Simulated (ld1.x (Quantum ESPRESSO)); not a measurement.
**Po: one change to a TM potential, before and after**

| Quantity | Value |
| --- | --- |
| Element | Po (Z = 84) |
| Generator | ld1.x (Quantum ESPRESSO) 7.5 |
| Type | norm-conserving Troullier–Martins (Kleinman–Bylander form) |
| Functional | revPBE |
| Relativity | scalar-relativistic |
| Frozen core | [Xe] 4f14 |
| Valence charge | 16 |
| Reference configuration | 5d10 6s2 6p3 (charge +1) |
| Partial waves | 6s (bound): rc 1.40 bohr; 5d (bound): rc 1.45 bohr; 6p (bound): rc 2.10 bohr |
| Local potential | the p channel |
| Core correction | Bessel-smoothed model core inside 1.05 bohr |

All-electron outer shells of the reference configuration (revPBE, scalar-relativistic, ld1.x):

```json
{"shell": "5p", "level (eV)": "-114.72", "outermost node (bohr)": "0.47", "outermost maximum (bohr)": "0.83"}
{"shell": "5d", "level (eV)": "-41.73", "outermost node (bohr)": "0.50", "outermost maximum (bohr)": "0.99"}
{"shell": "6s", "level (eV)": "-24.91", "outermost node (bohr)": "0.96", "outermost maximum (bohr)": "1.77"}
{"shell": "6p", "level (eV)": "-12.90", "outermost node (bohr)": "1.10", "outermost maximum (bohr)": "2.24"}
```

Change: reference 5d10 6s2 6p2.5.

Cutoffs: the cutoffs (Ry, on a coarse ladder) from which the occupation-weighted sum of valence levels, in a spherical-Bessel basis at the reference potential, stays within 10 and 1 mRy of its value at 400 Ry; they do not see the model core or the augmentation charge, which bear on the density cutoff. Errors are all-electron minus pseudo energies relative to the spin-unpolarised reference configuration.

Problem. What does the change do?

Solution. The potential gets neither clearly harder nor softer (90 Ry and 180 Ry → 90 Ry and 180 Ry); the d channel sets the loose cutoff, while the largest relative change is in p, which becomes harder; neither file shows a bound ghost.

```tsv
quantity	base	changed
cutoff, loose	90 Ry	90 Ry
cutoff, tight	180 Ry	180 Ry
loose cutoff by channel (10 mRy a level)	s 40 Ry, d 50 Ry, p 10 Ry	s 40 Ry, d 50 Ry, p 12 Ry
bound ghosts	none	none
largest error over its own tests, meV	-339	-379
s: phases at 2.31 bohr within 0.05 rad from the reference energy up to (Ry; the scan ends near 5)	1.5	1.2
p: phases at 2.31 bohr within 0.05 rad from the reference energy up to (Ry; the scan ends near 5)	3.4	3.1
d: phases at 2.31 bohr within 0.05 rad from the reference energy up to (Ry; the scan ends near 5)	-0.6	-1.0
```

Run times: of two timed runs behind this, the shorter took 1.5 s of wall time and the longer 2.2 s, on one thread (processor not recorded).
